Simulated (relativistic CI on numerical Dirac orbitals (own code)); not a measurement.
Electric-dipole lines of Ra65+

Method of calculation: Dirac-Coulomb-Breit CI, KLI orbitals optimised for each configuration, a model potential for QED, unscaled Slater integrals (own radial code, finite nucleus).

Configuration list (outside the closed core [Ne]): 3s²3p⁶3d⁵, 3s²3p⁵3d⁶, 3s²3p⁴3d⁷, 3s3p⁶3d⁶, 3p⁶3d⁷, 3s3p⁵3d⁷, 3s²3p⁶3d⁴4s, 3s²3p⁶3d⁴4p, 3s²3p⁴3d⁶4s, 3s²3p⁶3d⁴4d, 3s²3p⁴3d⁶4p, 3s²3p⁵3d⁵4s, 3s²3p⁶3d⁴4f, 3s3p⁵3d⁶4s, 3s²3p⁵3d⁵4p, 3s3p⁵3d⁶4p, 3s²3p⁶3d³4s², 3s3p⁶3d⁵4s, 3s²3p⁶3d³4s4p, 3p⁶3d⁶4p. Levels of other configurations are missing.

```
λ vac (Å)                   Lower                    Upper   A (s⁻¹)        gf  Branching (%)
   10.058   3s²3p⁶3d⁵ ⁴G11/2 [12]   3s²3p⁵3d⁶ ²G°9/2 [271]  8.72e+12  1.32e+00           38.8
   10.139   3s²3p⁶3d⁵ ²I13/2 [15]  3s²3p⁵3d⁶ ²H°11/2 [269]  1.77e+13  3.27e+00           66.2
   10.196     3s²3p⁶3d⁵ ⁶S5/2 [2]   3s²3p⁵3d⁶ ⁴D°7/2 [205]  5.50e+12  6.85e-01           25.6
   10.212  3s²3p⁵3d⁶ ⁴I°15/2 [53]   3s²3p⁴3d⁷ ⁴H13/2 [351]  2.08e+13  4.56e+00           70.7
   10.220    3s²3p⁶3d⁵ ²H11/2 [4]   3s²3p⁵3d⁶ ²G°9/2 [210]  1.54e+13  2.42e+00           64.5
   10.242   3s²3p⁶3d⁵ ²H11/2 [30]  3s²3p⁵3d⁶ ²H°11/2 [304]  1.52e+13  2.87e+00           76.6
   10.289     3s²3p⁶3d⁵ ²G9/2 [6]   3s²3p⁵3d⁶ ²G°9/2 [210]  6.54e+12  1.04e+00           27.3
   10.307     3s²3p⁶3d⁵ ²F7/2 [8]   3s²3p⁵3d⁶ ²D°5/2 [218]  1.36e+13  1.30e+00           58.5
   10.313     3s²3p⁶3d⁵ ⁴G7/2 [3]   3s²3p⁵3d⁶ ⁴D°7/2 [205]  6.60e+12  8.42e-01           30.7
   10.459   3s²3p⁶3d⁵ ²I13/2 [15]  3s²3p⁵3d⁶ ²I°13/2 [244]  8.13e+12  1.87e+00           80.3
   19.846     3s²3p⁶3d⁵ ⁴G7/2 [3]    3s²3p⁵3d⁶ ²D°5/2 [83]  3.13e+12  1.11e+00           77.4
   19.882    3s²3p⁶3d⁵ ²H11/2 [4]    3s²3p⁵3d⁶ ²G°9/2 [82]  2.45e+12  1.45e+00           62.9
   19.938     3s²3p⁶3d⁵ ²G9/2 [6]    3s²3p⁵3d⁶ ²F°7/2 [84]  3.53e+12  1.68e+00           90.7
   19.949   3s²3p⁶3d⁵ ⁴G11/2 [12]   3s²3p⁵3d⁶ ²H°9/2 [121]  2.39e+12  1.43e+00           66.8
   20.048   3s²3p⁶3d⁵ ²I13/2 [15]  3s²3p⁵3d⁶ ²H°11/2 [125]  3.38e+12  2.45e+00           86.6
   20.068     3s²3p⁶3d⁵ ²D5/2 [1]    3s²3p⁵3d⁶ ²P°3/2 [45]  3.30e+12  7.98e-01           98.6
   20.111     3s²3p⁶3d⁵ ²D5/2 [1]    3s²3p⁵3d⁶ ²D°5/2 [44]  3.74e+12  1.36e+00           98.7
   20.416    3s²3p⁶3d⁵ ²H11/2 [4]   3s²3p⁵3d⁶ ²H°11/2 [76]  2.94e+12  2.21e+00           95.7
   20.749     3s²3p⁶3d⁵ ²G9/2 [6]    3s²3p⁵3d⁶ ²G°9/2 [74]  1.43e+12  9.24e-01           54.6
   20.978     3s²3p⁶3d⁵ ²D5/2 [1]    3s²3p⁵3d⁶ ⁴D°7/2 [42]  1.13e+12  5.98e-01           96.4
```

Terms are leading LS components. Brackets give the number of a level in order of energy, since labels repeat. The list gives strong lines, with weight on those to low levels, without lines whose two gauges differ by over a factor of 2.5, among the lowest 400 of 9879 levels, so that lines to higher ones, which can be the strongest, are missing. Levels whose partners in the same complex of configurations lie outside the list can be far off, and so can their lines. Rates are taken at the computed energies, electric ones in the length gauge.

At this charge energies of transitions that change n are usually good to better than 1 %, and those within a shell (Δn = 0) to a few per cent.

LS names give the leading component of a level, which can be under half, so a name can repeat, a term be missing and a line seem to break the LS rules.

The run behind this took 15 s of wall time on one thread (processor not recorded).
